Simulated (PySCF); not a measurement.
Spectrum to structure. Method used: TDDFT CAM-B3LYP/def2-SVPD, vertical, gas phase, core orbitals frozen in the response (PySCF). Geometries: PBE0-D3(BJ)/def2-SVP, one conformer each.

| state | E (eV) | f | main configurations (H = HOMO, L = LUMO) |
| --- | --- | --- | --- |
| S1 | 4.86 | 0.012 | H→L (79%), H→L+1 (13%) |
| S2 | 5.31 | 0.311 | H→L+2 (72%), H→L+1 (9%) |
| S3 | 5.65 | 0.012 | H→L+1 (63%), H→L (9%), H→L+2 (9%) |
| S4 | 5.77 | 0.0080 | H→L+3 (67%), H→L+4 (10%) |
| S5 | 6.22 | 0.0041 | H→L+4 (45%), H→L+5 (23%), H→L+3 (12%) |
| S6 | 6.23 | 0.013 | H→L+5 (43%), H→L+4 (22%), H→L+9 (11%) |
| S7 | 6.43 | 0.016 | H→L+7 (53%), H→L+6 (22%) |
| S8 | 6.45 | 0.017 | H→L+6 (52%), H→L+7 (27%) |
| S9 | 6.55 | 0.125 | H→L+10 (58%), H→L+8 (21%) |
| S10 | 6.99 | 0.0009 | H→L+8 (50%), H→L+9 (14%), H→L+10 (13%) |

Orbital energies (eV): HOMO-3 -10.90, HOMO-2 -9.47, HOMO-1 -8.99, HOMO -6.22, LUMO 1.20, LUMO+1 1.86, LUMO+2 1.88.

Question: Which structure fits?
A. `c1cc(ccn1)OC(=O)C`
B. `c1coc(N2CCCC2)c1`
C. `Cc1cccc([N+](=O)[O-])c1`

Answer: B. Its S1 lies at 4.86 eV; the nearest of the others has S1 at 5.17 eV. S1 is HOMO→LUMO (79%), HOMO→LUMO+1 (13%). Löwdin shares by element: HOMO carbon 48% or more, nitrogen 23% (atoms not listed hold the other 28%); LUMO carbon 42% or more (atoms not listed hold the other 58%). At the same level the other candidates give, for their lowest levels:
- `CC(=O)Oc1ccncc1`: 5.17 eV (f 0.003); 5.41 eV (f 0.000); 5.56 eV (f 0.016); 5.70 eV (f 0.002); 6.12 eV (f 0.105); T1 4.22 eV; HOMO -8.96, LUMO -0.02 eV
- `Cc1cccc([N+](=O)[O-])c1`: 4.07 eV (f 0.001); 4.56 eV (f 0.001); 4.66 eV (f 0.030); 5.10 eV (f 0.194); 6.19 eV (f 0.036); HOMO -8.99, LUMO -1.49 eV
Triplets come from the Tamm–Dancoff approximation.

Run times: 3 timed runs behind this (TDDFT CAM-B3LYP/def2-SVPD; inputs of 17 to 21 atoms) took 73 s to 9.9 min of wall time each, on one thread of Intel Xeon Platinum 8488C (where recorded). Some hosts were shared with other jobs.
